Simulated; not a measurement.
System: sum formula H4O2F, charge -1, multiplicity 1. It need not be the lowest isomer of its formula. SMILES: O.O.[F-]
Coordinates optimised at B3LYP-D3(BJ)/def2-TZVP:
```
F
H 1 1.5188
O 2 1.0206 1 168.73
H 3 0.9624 2 100.88 1 -16.79
H 1 1.5188 2 89.20 3 -21.49
O 5 1.0206 1 168.73 2 -21.49
H 6 0.9624 5 100.88 1 -16.79
```
Charge -1, spin multiplicity 1.

Parts of the frozen-core correlation energy in STO-3G (hartree). Frozen orbitals: 3; correlated occupied orbitals by spin: 12 and 12; virtual: 4 and 4. No spin-orbit coupling. Non-relativistic.

```json
[
 {"term": "reference (HF)", "value": "-247.74375"},
 {"term": "MP2 opposite-spin", "value": "?"},
 {"term": "MP2 same-spin", "value": "?"},
 {"term": "CCSD correlation", "value": "-0.10846"},
 {"term": "(T)", "value": "?"},
 {"term": "FCI minus CCSD(T)", "value": "-0.00028"},
 {"term": "T1 diagnostic", "value": "0.007"},
 {"term": "largest doubles amplitude", "value": "0.034"}
]
```

Problem. What belongs in the gaps?

Solution. 
- MP2 opposite-spin, value: -0.07656
- MP2 same-spin, value: -0.00725
- (T), value: -0.00188
